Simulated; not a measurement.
Reactions of CH$_{5}$BN$_{2}$O, SMILES `NBNC=O`.

Calculated with an electronic-structure code (gas phase, PBE0-D4/def2-TZVP geometries, no zero-point term in ΔE). CBS: MP2 limit from def2 TZ/QZ plus the TZ coupled-cluster correction, frozen cores. This one scheme is used for every species. Functionals use def2-TZVPP. B3LYP here is the variant with VWN-RPA as its local correlation; programs differ in this. For Se outer-core shells are correlated without core-valence functions, which leaves a few kJ/mol of doubt a bond. Scalar relativity is left out up to krypton. Each species was taken in one conformer, which may not be the lowest.

```
                                                      reaction  CCSD(T)/CBS(def2) (kJ/mol)
                       `NBNC=O` + `N=CCF` → `N=CBN` + `O=CNCF`                          96
                   `NBNC=O` + `O[SiH3]` → `NBO[SiH3]` + `NC=O`                           ?
                           `NBNC=O` + `CBN` → `CBNBN` + `NC=O`                           3
`NBNC=O` + `[AlH2][NH][SiH3]` → `O=C[N]([AlH2])[SiH3]` + `NBN`                          -4
                       `NBNC=O` + `C=CC` → `C/C=C\BN` + `NC=O`                           ?
                              `NBNC=O` + HCl → `NBCl` + `NC=O`                         -10
                       `NBNC=O` + `FBCF` → `O=CC(F)BF` + `NBN`                          39
                               `NBNC=O` + H₂S → `NBS` + `NC=O`                           ?
                          `NBNC=O` + H₂Se → `NB[SeH]` + `NC=O`                          17
                           `NBNC=O` + `FCF` → `NBF` + `O=CNCF`                         -73
```

Task: Fill in the missing values. (Estimate.)

Result: The calculation gave: `NBNC=O` + `O[SiH3]` → `NBO[SiH3]` + `NC=O`: -40.2 kJ/mol; `NBNC=O` + `C=CC` → `C/C=C\BN` + `NC=O`: +65.1 kJ/mol; `NBNC=O` + H₂S → `NBS` + `NC=O`: +14.0 kJ/mol.

Largest T1 diagnostic: 0.016, for `NC=O`.

Wall times of runs on species here (2 to 13 atoms): PBE0-D4/def2-TZVPP single point (24 runs), 0.2 to 5.5 s each on 2 to 4 threads; PBE0-D4/def2-TZVP relaxation (24 runs), 0.6 to 81 s each on 2 to 4 threads; CCSD(T)/def2-TZVPP single point (24 runs), 0.25 s to 4.7 min each on 2 to 4 threads, plus one NVIDIA H100 GPU for one of the runs; PBE0-D4/def2-TZVP vibrational analysis (22 runs), 1.5 s to 4.6 min each on 2 to 4 threads. They ran on various AMD EPYC, Arm Neoverse and Intel Xeon processors (where recorded). Some hosts and some GPUs were shared, so the times are rough. The program was a development build.
